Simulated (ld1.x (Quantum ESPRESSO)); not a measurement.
# calcium (Ca): TM semilocal pseudisation with LDA (PZ), scalar-relativistic reference atom.

The input file (ld1.x (Quantum ESPRESSO) 7.5):

```
&input
   title='Ca', zed=20., rel=1, dft='PZ', iswitch=3,
   config='[Ar] 3d0 4s1.75 4p0.25',
   nld=3, rlderiv=3.90, eminld=-4.0, emaxld=5.0, deld=0.02
 /
 &inputp
   pseudotype=1, tm=.true., lloc=1,
   nlcc=.true., rcore=1.75,
   file_pseudopw='Ca.pp', file_wfcaegen='ae.wfc', file_wfcncgen='nc.wfc'
 /
3
4S  1  0   1.75   0.00  3.60  3.60  0.0
3D  3  2   0.00   0.00  3.30  3.30  0.0
3P  2  1   6.00   0.00  2.05  2.05  0.0
 &test
   configts(1)='3p6 3d0 4s1.75 4p0.25'
 /
```

Command:

```bash
ld1.x < Ca.in > Ca.out
```

Output (shortened: banner, matrices, multipoles, cross overlaps and the repeated all-electron block are left out):

```
Program LD1 v.7.5
     --------------------------- All-electron run ----------------------------

     Ca
     scalar relativistic calculation

     atomic number is 20.00
     dft =PZ   lsd =0 sic =0 latt =0  beta=0.20 tr2=1.0E-14
     Exchange-correlation= PZ
                           (   1   1   0   0   0   0   0)
     mesh =1169 r(mesh) =  99.90979 a.u. xmin = -7.00 dx = 0.01250
     1 Ry =  13.60569312 eV, c = 137.03599908

     n l     nl                  e(Ry)          e(Ha)          e(eV)
     1 0     1S 1( 2.00)      -289.4657      -144.7329     -3938.3819
     2 0     2S 1( 2.00)       -30.3903       -15.1952      -413.4815
     2 1     2P 1( 6.00)       -24.6181       -12.3091      -334.9464
     3 0     3S 1( 2.00)        -3.4674        -1.7337       -47.1761
     3 1     3P 1( 6.00)        -2.0819        -1.0410       -28.3258
     3 2     3D 1( 0.00)        -0.1777        -0.0888        -2.4172
     4 0     4S 1( 1.75)        -0.2977        -0.1489        -4.0507
     4 1     4P 1( 0.25)        -0.1172        -0.0586        -1.5942

     final scf error:  4.5E-15 reached in  23 iterations

     Etot =   -1357.332981 Ry,    -678.666491 Ha,  -18467.456007 eV

     Ekin =    1365.696915 Ry,     682.848457 Ha,   18581.253122 eV
     Encl =   -3226.528377 Ry,   -1613.264188 Ha,  -43899.154945 eV
     Eh   =     572.076829 Ry,     286.038414 Ha,    7783.501777 eV
     Exc  =     -68.578348 Ry,     -34.289174 Ha,    -933.055961 eV

     normalization and overlap integrals

     s(1S/1S) =  1.000000  <r> =   0.0770  <r2> =    0.0080  r(max) =   0.0506
     s(2S/2S) =  1.000000  <r> =   0.3655  <r2> =    0.1583  r(max) =   0.3025
     s(2P/2P) =  1.000000  <r> =   0.3284  <r2> =    0.1335  r(max) =   0.2477
     s(3S/3S) =  1.000000  <r> =   1.1582  <r2> =    1.5509  r(max) =   0.9918
     s(3P/3P) =  1.000000  <r> =   1.2732  <r2> =    1.9173  r(max) =   1.0427
     s(3D/3D) =  1.000000  <r> =   2.2789  <r2> =    7.2273  r(max) =   1.2735
     s(4S/4S) =  1.000000  <r> =   3.9490  <r2> =   17.9267  r(max) =   3.2929
     s(4P/4P) =  1.000000  <r> =   5.3114  <r2> =   32.8164  r(max) =   4.3352

     ------------------------ End of All-electron run ------------------------

     --------------------- Generating NC pseudopotential ---------------------

      Generating local pot.: lloc=1, matching radius rcloc =   2.0500

      Computing core charge for nlcc:

       r > 1.76 : true rho core
       r < 1.76 : rho core = a sin(br)/r    a=   0.71  b=   1.52

      Integrated core pseudo-charge :   1.31

      Wfc   4S  rcut= 3.594  Using Troullier-Martins method

      Wfc   3D  rcut= 3.334  Using Troullier-Martins method

     ------------------- End of pseudopotential generation -------------------

     Computing logarithmic derivative in   3.89829
     Computing logarithmic derivative in   3.89829
     Computing the partial wave expansion
     R is outside the sphere for l=    0 j= 0.00
       no projector for channel:   1
     R is outside the sphere for l=    2 j= 0.00

     ---------------------- Testing the pseudopotential ----------------------

     Ca
     scalar relativistic calculation

     atomic number is 20.00   valence charge is  8.00
     dft =PZ   lsd =0 sic =0 latt =0  beta=0.20 tr2=1.0E-14
     mesh =1169 r(mesh) =  99.90979 xmin = -7.00 dx = 0.01250

     n l     nl             e AE (Ry)        e PS (Ry)    De AE-PS (Ry)
     2 1     3P   1( 6.00)       -2.08191       -2.08191        0.00000
     3 2     3D   1( 0.00)       -0.17766       -0.17766       -0.00000
     1 0     4S   1( 1.75)       -0.29772       -0.29772        0.00000
     3 1     4P   1( 0.25)       -0.11717       -0.11721        0.00004

     eps = 5.7E-15  iter = 11

     Etot =   -1357.332981 Ry,    -678.666491 Ha,  -18467.456007 eV
     Etotps =   -45.027624 Ry,     -22.513812 Ha,    -612.632034 eV

     Ekin =      21.925175 Ry,      10.962588 Ha,     298.307203 eV
     Encl =     -91.885394 Ry,     -45.942697 Ha,   -1250.164471 eV
     Ehrt =      33.003648 Ry,      16.501824 Ha,     449.037504 eV
     Ecxc =      -8.071053 Ry,      -4.035526 Ha,    -109.812270 eV
     (Ecc =      -0.625579 Ry,      -0.312790 Ha,      -8.511437 eV)

     ---------------------- End of pseudopotential test ----------------------
```

ld1.x takes every shell without a wave as core, so the model core holds the 4p electrons as well and exchange and correlation see them twice. This cancels in the reference configuration, but the file is broken for other ones, and its errors say nothing about a proper core correction.

Generation and configuration tests took about 2.9 s on one core of a shared server CPU.

Transferability test of the new file with ld1.x, input:

```
&input
   title='Ca', zed=20., rel=1, dft='PZ', iswitch=2,
   config='[Ar] 3d0 4s1.75 4p0.25'
 /
 &test
   file_pseudo='Ca.pp', nconf=10,
   configts(1)='3p6 3d0 4s1.75 4p0.25',
   configts(2)='3p6 3d0 4s2 4p0',
   configts(3)='3p6 3d0 4s1 4p0',
   configts(4)='3p6 3d0 4s0 4p0',
   configts(5)='3p6 3d0 4s0 4p2',
   configts(6)='3p6 3d0.5 4s1.5 4p0',
   configts(7)='3p5 3d0 4s2 4p0',
   configts(8)='3p6 3d0 4s1 4p1',
   configts(9)='3p6 3d0 4s1.75 4p0.25', lsdts(9)=1,
   configts(10)='3p6 3d0 4s1 4p0', lsdts(10)=1
 /
```

```bash
ld1.x < Ca.test.in > Ca.test.out
```

Pseudopotential blocks of its output, shortened (energy terms left out):

```
     ---------------------- Testing the pseudopotential ----------------------

     n l     nl             e AE (Ry)        e PS (Ry)    De AE-PS (Ry)
     2 1     3P   1( 6.00)       -2.08191       -2.08191        0.00000
     3 2     3D   1( 0.00)       -0.17766       -0.17766       -0.00000
     1 0     4S   1( 1.75)       -0.29772       -0.29772        0.00000
     3 1     4P   1( 0.25)       -0.11717       -0.11721        0.00004

     eps = 6.1E-15  iter = 11

     Etot =   -1357.332981 Ry,    -678.666491 Ha,  -18467.456007 eV
     Etotps =   -45.027624 Ry,     -22.513812 Ha,    -612.632034 eV

     ---------------------- End of pseudopotential test ----------------------

          ---------------------- Testing the pseudopotential ----------------------

     n l     nl             e AE (Ry)        e PS (Ry)    De AE-PS (Ry)
     2 1     3P   1( 6.00)       -2.05629       -2.05870        0.00241
     3 2     3D   1( 0.00)       -0.15669       -0.15793        0.00123
     1 0     4S   1( 2.00)       -0.28435       -0.28483        0.00048
     3 1     4P   1( 0.00)       -0.10593       -0.10697        0.00103

     eps = 9.5E-16  iter = 11

     Etot =   -1357.377839 Ry,    -678.688920 Ha,  -18468.066335 eV
     Etotps =   -45.072418 Ry,     -22.536209 Ha,    -613.241484 eV
     dEtot_ae =      -0.044858 Ry
     dEtot_ps =      -0.044794 Ry,   Delta E=      -0.000064 Ry

     ---------------------- End of pseudopotential test ----------------------

          ---------------------- Testing the pseudopotential ----------------------

     n l     nl             e AE (Ry)        e PS (Ry)    De AE-PS (Ry)
     2 1     3P   1( 6.00)       -2.56618       -2.56389       -0.00229
     3 2     3D   1( 0.00)       -0.63113       -0.63012       -0.00101
     1 0     4S   1( 1.00)       -0.67432       -0.67938        0.00506  !
     3 1     4P   1( 0.00)       -0.44581       -0.45350        0.00768  !

     eps = 1.6E-15  iter =  9

     Etot =   -1356.902836 Ry,    -678.451418 Ha,  -18461.603590 eV
     Etotps =   -44.594840 Ry,     -22.297420 Ha,    -606.743704 eV
     dEtot_ae =       0.430145 Ry
     dEtot_ps =       0.432784 Ry,   Delta E=      -0.002640 Ry

     ---------------------- End of pseudopotential test ----------------------

          ---------------------- Testing the pseudopotential ----------------------

     n l     nl             e AE (Ry)        e PS (Ry)    De AE-PS (Ry)
     2 1     3P   1( 6.00)       -3.16898       -3.16045       -0.00853  !
     3 2     3D   1( 0.00)       -1.18482       -1.18070       -0.00412
     1 0     4S   1( 0.00)       -1.05876       -1.10085        0.04209  !
     3 1     4P   1( 0.00)       -0.77134       -0.82939        0.05805  !

     eps = 2.2E-15  iter = 14

     Etot =   -1356.024518 Ry,    -678.012259 Ha,  -18449.653453 eV
     Etotps =   -43.703362 Ry,     -21.851681 Ha,    -594.614531 eV
     dEtot_ae =       1.308464 Ry
     dEtot_ps =       1.324262 Ry,   Delta E=      -0.015798 Ry

     ---------------------- End of pseudopotential test ----------------------

          ---------------------- Testing the pseudopotential ----------------------

     n l     nl             e AE (Ry)        e PS (Ry)    De AE-PS (Ry)
     2 1     3P   1( 6.00)       -2.24515       -2.22991       -0.01525  !
     3 2     3D   1( 0.00)       -0.31148       -0.30400       -0.00747  !
     1 0     4S   1( 0.00)       -0.37607       -0.37505       -0.00102
     3 1     4P   1( 2.00)       -0.17839       -0.17583       -0.00256

     eps = 1.2E-15  iter = 12

     Etot =   -1357.001748 Ry,    -678.500874 Ha,  -18462.949349 eV
     Etotps =   -44.695021 Ry,     -22.347510 Ha,    -608.106734 eV
     dEtot_ae =       0.331233 Ry
     dEtot_ps =       0.332603 Ry,   Delta E=      -0.001370 Ry

     ---------------------- End of pseudopotential test ----------------------

          ---------------------- Testing the pseudopotential ----------------------

     n l     nl             e AE (Ry)        e PS (Ry)    De AE-PS (Ry)
     2 1     3P   1( 6.00)       -1.95003       -1.95501        0.00498
     3 2     3D   1( 0.50)       -0.09157       -0.09646        0.00489
     1 0     4S   1( 1.50)       -0.26012       -0.26039        0.00027
     3 1     4P   1( 0.00)       -0.09447       -0.09463        0.00016

     eps = 3.4E-15  iter = 18

     Etot =   -1357.302703 Ry,    -678.651352 Ha,  -18467.044056 eV
     Etotps =   -44.998994 Ry,     -22.499497 Ha,    -612.242502 eV
     dEtot_ae =       0.030278 Ry
     dEtot_ps =       0.028630 Ry,   Delta E=       0.001648 Ry

     ---------------------- End of pseudopotential test ----------------------

          ---------------------- Testing the pseudopotential ----------------------

     n l     nl             e AE (Ry)        e PS (Ry)    De AE-PS (Ry)
     2 1     3P   1( 5.00)       -3.06410       -3.06943        0.00533  !
     3 2     3D   1( 0.00)       -1.01682       -0.95134       -0.06547  !
     1 0     4S   1( 2.00)       -0.80994       -0.80293       -0.00701  !
     3 1     4P   1( 0.00)       -0.54142       -0.54427        0.00285

     eps = 5.6E-16  iter = 18

     Etot =   -1354.830666 Ry,    -677.415333 Ha,  -18433.410272 eV
     Etotps =   -42.517895 Ry,     -21.258947 Ha,    -578.485425 eV
     dEtot_ae =       2.502315 Ry
     dEtot_ps =       2.509729 Ry,   Delta E=      -0.007414 Ry

     ---------------------- End of pseudopotential test ----------------------

          ---------------------- Testing the pseudopotential ----------------------

     n l     nl             e AE (Ry)        e PS (Ry)    De AE-PS (Ry)
     2 1     3P   1( 6.00)       -2.15510       -2.14819       -0.00691  !
     3 2     3D   1( 0.00)       -0.23766       -0.23418       -0.00347
     1 0     4S   1( 1.00)       -0.33429       -0.33339       -0.00090
     3 1     4P   1( 1.00)       -0.14617       -0.14459       -0.00159

     eps = 7.8E-15  iter = 13

     Etot =   -1357.194755 Ry,    -678.597378 Ha,  -18465.575351 eV
     Etotps =   -44.889127 Ry,     -22.444563 Ha,    -610.747683 eV
     dEtot_ae =       0.138226 Ry
     dEtot_ps =       0.138497 Ry,   Delta E=      -0.000272 Ry

     ---------------------- End of pseudopotential test ----------------------

          ---------------------- Testing the pseudopotential ----------------------

     n l     nl             e AE (Ry)        e PS (Ry)    De AE-PS (Ry)
     2 1     3P   1( 3.00)       -2.08218       -2.08225        0.00007
     3 2     3D   1( 0.00)       -0.18090       -0.18109        0.00019
     1 0     4S   1( 1.00)       -0.30495       -0.30467       -0.00028
     3 1     4P   1( 0.25)       -0.12318       -0.12290       -0.00027
     2 1     3P   2( 3.00)       -2.07970       -2.07979        0.00009
     3 2     3D   2( 0.00)       -0.17250       -0.17248       -0.00002
     1 0     4S   2( 0.75)       -0.28851       -0.28900        0.00049
     3 1     4P   2( 0.00)       -0.10937       -0.11001        0.00064

     eps = 7.0E-15  iter = 12

     Etot =   -1357.334862 Ry,    -678.667431 Ha,  -18467.481592 eV
     Etotps =   -45.029403 Ry,     -22.514702 Ha,    -612.656239 eV
     dEtot_ae =      -0.001880 Ry
     dEtot_ps =      -0.001779 Ry,   Delta E=      -0.000101 Ry

     ---------------------- End of pseudopotential test ----------------------

          ---------------------- Testing the pseudopotential ----------------------

     n l     nl             e AE (Ry)        e PS (Ry)    De AE-PS (Ry)
     2 1     3P   1( 3.00)       -2.56724       -2.56505       -0.00219
     3 2     3D   1( 0.00)       -0.64085       -0.64143        0.00058
     1 0     4S   1( 1.00)       -0.69764       -0.70119        0.00355
     3 1     4P   1( 0.00)       -0.46547       -0.47132        0.00585  !
     2 1     3P   2( 3.00)       -2.55807       -2.55667       -0.00140
     3 2     3D   2( 0.00)       -0.61021       -0.61002       -0.00019
     1 0     4S   2( 0.00)       -0.62566       -0.64273        0.01707  !
     3 1     4P   2( 0.00)       -0.40033       -0.42293        0.02260  !

     eps = 8.1E-15  iter =  9

     Etot =   -1356.918114 Ry,    -678.459057 Ha,  -18461.811458 eV
     Etotps =   -44.608528 Ry,     -22.304264 Ha,    -606.929938 eV
     dEtot_ae =       0.414867 Ry
     dEtot_ps =       0.419096 Ry,   Delta E=      -0.004230 Ry

     ---------------------- End of pseudopotential test ----------------------
```
